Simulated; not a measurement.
Reaction (formal exchange of groups at a B–Si bond): `B[SiH](C)BF` + `CNN` → `BNC` + `C[SiH](N)BF`

Computed with an electronic-structure code on PBE0-D4/def2-TZVP structures; ΔE is electronic, products minus reactants. CCSD(T)/CBS adds triple-zeta CCSD(T) − MP2 to the extrapolated MP2 energy (def2 sets, frozen cores). Functionals use def2-TZVPP. B3LYP here is the variant with VWN-RPA as its local correlation; programs differ in this. Each species was taken in one conformer, which may not be the lowest.

`B[SiH](C)BF`:

Z-matrix (Å, degrees):
```
Si
C 1 1.880
B 1 2.041 2 112.7
B 1 2.001 2 115.7 3 -116.8
H 1 1.496 2 111.1 3 117.9
H 2 1.092 1 111.3 3 -60.3
H 2 1.092 1 110.2 3 59.5
H 2 1.092 1 111.1 3 179.1
F 3 1.324 1 120.0 2 -19.2
H 3 1.203 1 123.9 2 162.0
H 4 1.197 1 122.1 2 18.1
H 4 1.196 1 120.4 2 -166.0
```

`CNN`:

Z-matrix (Å, degrees):
```
C
N 1 1.445
H 1 1.093 2 108.8
H 1 1.102 2 114.0 3 121.0
H 1 1.091 2 109.0 3 -118.4
N 2 1.412 1 110.6 3 -178.7
H 2 1.015 1 109.7 3 -55.4
H 6 1.017 2 112.5 1 83.6
H 6 1.011 2 108.7 1 -156.0
```

`BNC`:

Cartesian coordinates in Å:
```
B -0.323 -1.362 0.151
N -0.104 -0.046 0.513
C 0.290 1.039 -0.355
H -0.182 -1.679 -0.996
H -0.647 -2.147 0.995
H -0.221 0.225 1.477
H 0.393 0.660 -1.372
H -0.455 1.841 -0.361
H 1.249 1.470 -0.051
```

`C[SiH](N)BF`:

```xyz
12

C    -0.018    1.350   -0.936
Si    0.464   -0.074    0.193
N    -0.099    0.028    1.820
B    -0.253   -1.827   -0.554
F     0.178   -2.267   -1.729
H     0.403    1.205   -1.936
H    -1.103    1.439   -1.033
H     0.364    2.299   -0.548
H     1.956   -0.102    0.238
H     0.211    0.756    2.443
H    -1.027   -0.281    2.058
H    -1.077   -2.525   -0.015
```

```csv
level,ΔE (kJ/mol)
B3LYP-D4,-376.2
B3LYP,-375.6
CCSD(T)/def2-TZVPP,-377.6
CCSD/CBS(def2),-380.8
```

Q: What does CCSD(T)/CBS give? (Estimate.)

A: The calculation gave: -380.2 kJ/mol. The listed levels differ from it by 4.0, 4.6, 2.6, -0.6 kJ/mol.

Largest T1 diagnostic among the species: 0.014.

From PBE to PBE0 (25 % exact exchange), in def2-TZVPP and without D4, ΔE moves by −8.2 kJ/mol.

CCSD(T)/CBS has its own doubt, a few kJ/mol and more with outer-core shells, so smaller differences from it don't rank the levels.

Wall times of runs on species here (9 to 12 atoms): PBE0-D4/def2-TZVPP single point (4 runs), 0.85 to 3.4 s each; B3LYP-D4/def2-TZVPP single point (4 runs), 1.1 to 5.5 s each; PBE0-D4/def2-TZVP relaxation (4 runs), 4.7 to 64 s each; PBE0-D4/def2-TZVP vibrational analysis (2 runs), 28 to 61 s each; CCSD(T)/def2-TZVPP single point (4 runs), 10 s to 3.6 min each. They ran on 2 to 4 threads of Arm Neoverse V1 or Arm Neoverse V2 (where recorded). Some hosts were shared, and the program was a development build.
